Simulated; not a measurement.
Consider the cleavage of the Al–Si bond: `CC[SiH2][AlH2]` + `O=CN[SiH3]` → `O=C[N]([AlH2])[SiH3]` + `CC[SiH3]`.

Isolated molecules relaxed with PBE0-D4/def2-TZVP; ΔE leaves out vibrations. CCSD(T)/CBS is the MP2 limit (def2-TZVPP, def2-QZVPP) plus CCSD(T) − MP2 in def2-TZVPP, frozen cores. Functionals use def2-TZVPP. B3LYP here is the variant with VWN-RPA as its local correlation; programs differ in this. One conformer a species, not always the lowest.

`CC[SiH2][AlH2]`:

```xyz
13

C     0.830   -1.080   -1.113
C    -0.626   -0.744   -0.809
Si   -0.836    0.928    0.045
Al    0.374    1.108    2.178
H     1.427   -1.135   -0.198
H     0.925   -2.042   -1.622
H     1.288   -0.323   -1.756
H    -1.068   -1.516   -0.170
H    -1.217   -0.736   -1.730
H    -0.357    2.002   -0.881
H    -2.289    1.202    0.272
H     0.394    2.473    2.995
H     1.157   -0.137    2.791
```

`O=CN[SiH3]`:

```xyz
9

O     0.396    1.795    0.719
C     0.179    1.416   -0.409
N    -0.077    0.117   -0.705
Si   -0.095   -1.067    0.596
H     0.174    2.101   -1.277
H    -0.247   -0.115   -1.671
H     1.227   -1.148    1.255
H    -1.154   -0.752    1.581
H    -0.402   -2.348   -0.090
```

`O=C[N]([AlH2])[SiH3]`:

```xyz
11

O    -0.712    1.881   -1.181
C    -0.242    0.772   -1.299
N     0.033   -0.045   -0.232
Al    0.735   -1.702   -0.446
Si   -0.386    0.738    1.303
H    -0.004    0.347   -2.292
H     1.011   -2.143   -1.937
H     1.009   -2.561    0.845
H    -1.837    1.021    1.385
H     0.417    1.963    1.519
H    -0.025   -0.271    2.334
```

`CC[SiH3]`:

```xyz
11

C     0.290    0.204   -1.376
C     0.140    0.697    0.060
Si   -0.367   -0.652    1.262
H     0.585    1.012   -2.050
H    -0.647   -0.213   -1.754
H     1.048   -0.580   -1.451
H    -0.604    1.499    0.115
H     1.080    1.134    0.415
H     0.646   -1.743    1.274
H    -1.674   -1.241    0.859
H    -0.498   -0.115    2.645
```

```
             level  ΔE (kcal/mol)  difference from CCSD(T)/CBS
            PBE-D4          -18.3                          4.8
         r2SCAN-D4          -21.7                          1.4
           PBE0-D4          -19.1                          4.0
          B3LYP-D4          -22.4                          0.7
           ωB97X-V          -21.9                          1.2
           ωB97M-V          -23.8                         -0.7
            B2PLYP          -23.4                         -0.3
               PBE          -17.8                          5.3
            r2SCAN          -21.6                          1.5
              PBE0          -18.7                          4.4
             B3LYP          -21.6                          1.5
     HF/def2-TZVPP          -23.5                         -0.4
    MP2/def2-TZVPP          -25.7                         -2.6
SCS-MP2/def2-TZVPP          -25.5                         -2.4
   CCSD/def2-TZVPP          -23.2                         -0.1
CCSD(T)/def2-TZVPP          -23.4                         -0.3
     HF/def2-QZVPP          -23.8                         -0.7
    MP2/def2-QZVPP          -25.6                         -2.5
SCS-MP2/def2-QZVPP          -25.4                         -2.3
      HF/CBS(def2)          -23.9                         -0.8
     MP2/CBS(def2)          -25.4                         -2.3
    CCSD/CBS(def2)          -22.9                          0.2
       CCSD(T)/CBS          -23.1                            0
```

Largest T1 diagnostic among the species: 0.015.

From PBE to PBE0 (25 % exact exchange), in def2-TZVPP and without D4, ΔE moves by −0.9 kcal/mol. The D4 term adds −0.8 kcal/mol with B3LYP and −0.4 kcal/mol with PBE0; it sums over pairs of atoms, weighted by their polarisabilities, and B3LYP, whose exchange is more repulsive, gets the larger term.

CCSD(T)/CBS has its own doubt, a few kJ/mol and more with outer-core shells, so smaller differences from it don't rank the levels.

Wall times of runs on species here (9 to 13 atoms): PBE-D4/def2-TZVPP single point (4 runs), 2.5 to 2.9 s each on 2 to 4 threads; B3LYP-D4/def2-TZVPP single point (4 runs), 4.3 to 5.5 s each on 2 to 4 threads; wB97X-V/def2-TZVPP single point (4 runs), 7 to 9 s each on 2 to 4 threads; wB97M-V/def2-TZVPP single point (4 runs), 11 to 13 s each on 2 to 4 threads; PBE0-D4/def2-TZVP relaxation (4 runs), 15 to 33 s each on 2 to 4 threads; PBE0-D4/def2-TZVP vibrational analysis (2 runs), 1.7 to 1.8 min each on 2 threads. They ran on Arm Neoverse V1 or Arm Neoverse V2 (where recorded). Some hosts were shared, so the times are rough. The program was a development build.
